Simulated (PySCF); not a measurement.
Effect of structural changes

Level of theory: GIAO PBE/pcSseg-1 magnetisability, rotational g tensor and spin-rotation constants, non-relativistic, gas phase (PySCF). Geometry: GFN2-xTB.

Each molecule in one low-energy conformer.

Question: How does the isotropic susceptibility change along this series?
- CC/C(Cl)=C\C(=O)Cl (H replaced by C2H5)
- O=C(Cl)/C(=C/Cl)C(F)(F)F (H replaced by CF3)
- C=C/C(Cl)=C/C(=O)Cl (H replaced by vinyl)
- O=C(Cl)/C=C(/F)Cl (H replaced by F)
- O=C(Cl)/C([SiH3])=C\Cl (H replaced by SiH3)
- CO/C(=C\Cl)C(=O)Cl (H replaced by OCH3)

Answer: 
| molecule | χ, cgs (10⁻⁶ cm³/mol) | magnetisability anisotropy (10⁻³⁰ J/T²) |
| --- | --- | --- |
| CC/C(Cl)=C\C(=O)Cl | -79.7 | 191 |
| O=C(Cl)/C(=C/Cl)C(F)(F)F | -80.1 | 263 |
| C=C/C(Cl)=C/C(=O)Cl | -72.3 | 403 |
| O=C(Cl)/C=C(/F)Cl | -62.0 | 177 |
| O=C(Cl)/C([SiH3])=C\Cl | -71.2 | 184 |
| CO/C(=C\Cl)C(=O)Cl | -72.7 | 156 |

The isotropic susceptibility is lowest for O=C(Cl)/C(=C/Cl)C(F)(F)F and highest for O=C(Cl)/C=C(/F)Cl.

Time and hardware: 6 timed runs behind this (inputs of 8 to 14 atoms) took 23 to 54 s of wall time each (median 36 s), on one thread of various Arm Neoverse processors. The hosts were shared with other jobs.
